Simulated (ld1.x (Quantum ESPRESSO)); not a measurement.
**Scattering properties, TM potential for erbium**

Er (Z = 68), norm-conserving Troullier–Martins (Kleinman–Bylander form), made with ld1.x (Quantum ESPRESSO) 7.5 (PW91, scalar-relativistic). Core [Kr] 4d10, reference 4f12 5s2 5p6 5d0 6s0 6p0 (charge +2). Waves: 5s (bound): rc 1.90 bohr; 5p (bound): rc 1.55 bohr; 5d (bound, empty): rc 3.45 bohr; 4f (bound): rc 0.65 bohr. Local part: all-electron potential smoothed inside 3.40 bohr (lloc = -1). Core correction: a·sin(br)/r model core inside 0.80 bohr.

The phase is arctan(r·u′/u) with u = r·R(r), unwrapped; energies in Ry, scanned from -7 to 5 Ry. A pole is an energy at which the radial function vanishes at the test radius. The pseudo phase is shifted by a multiple of π to meet the all-electron one at the reference energy, and phase errors are pseudo minus all-electron; the curves can meet again beyond the range given. Levels narrower than the energy grid can be missing from the lists of poles. n/a: not evaluated, since a narrow level or a reset projector energy made the automatic matching unsafe.

For each channel, where are the poles, and over which energies does the pseudopotential scatter like the atom?

| channel | radius (bohr) | reference energy (Ry) | poles, all-electron | poles, pseudo | unbroken range about the reference energy with phases within 0.05 rad | phase error 1 Ry above the reference energy (rad) |
| --- | --- | --- | --- | --- | --- | --- |
| s | 3.76 | -4.88 | -0.36, 3.90 | 0.96 | n/a | n/a |
| p | 3.76 | -3.00 | -2.99, 0.50 | -2.99, 1.62 | below -1.5 | +0.015 |
| d | 3.76 | -1.00 | -0.78, 2.13 | -0.77, 3.31 | below -0.3 | +0.118 |
| f | 3.76 | -1.29 | 1.19, 4.62 | 2.50 | n/a | n/a |

A Bessel basis up to 400 Ry misses an occupied level by 0.23 Ry, so cutoffs and ghosts were not judged.

Phases in the p channel:

```
E (Ry)  all-electron  pseudo
 -7.00         1.460   1.460
 -6.74         1.457   1.457
 -6.48         1.454   1.454
 -6.22         1.451   1.452
 -5.96         1.448   1.448
 -5.70         1.444   1.445
 -5.44         1.441   1.441
 -5.18         1.436   1.437
 -4.92         1.431   1.432
 -4.66         1.426   1.427
 -4.40         1.420   1.421
 -4.14         1.413   1.414
 -3.88         1.404   1.405
 -3.62         1.393   1.395
 -3.36         1.378   1.380
 -3.10         1.322   1.326
 -2.84        -1.747  -1.744
 -2.58        -1.781  -1.776
 -2.32        -1.808  -1.800
 -2.06        -1.841  -1.827
 -1.80        -1.887  -1.863
 -1.54        -1.958  -1.913
 -1.28        -2.090  -1.990
 -1.02        -2.405  -2.124
 -0.76        -3.299  -2.404
 -0.50        -4.159  -3.058
 -0.24        -4.460  -3.876
  0.02        -4.591  -4.273
  0.28        -4.667  -4.450
  0.54        -4.720  -4.546
  0.80        -4.764  -4.606
  1.06        -4.805  -4.649
  1.32        -4.851  -4.682
  1.58        -4.910  -4.708
  1.84        -5.000  -4.731
  2.10        -5.175  -4.753
  2.36        -5.666  -4.774
  2.62        -6.824  -4.796
  2.88        -7.391  -4.821
  3.14        -7.583  -4.850
  3.40        -7.674  -4.887
  3.66        -7.729  -4.938
  3.92        -7.766  -5.019
  4.18        -7.793  -5.169
  4.44        -7.815  -5.528
  4.70        -7.834  -6.446
  4.96        -7.850  -7.202
```

The calculation behind this needed 4.9 s (wall time) on one thread (processor not recorded).
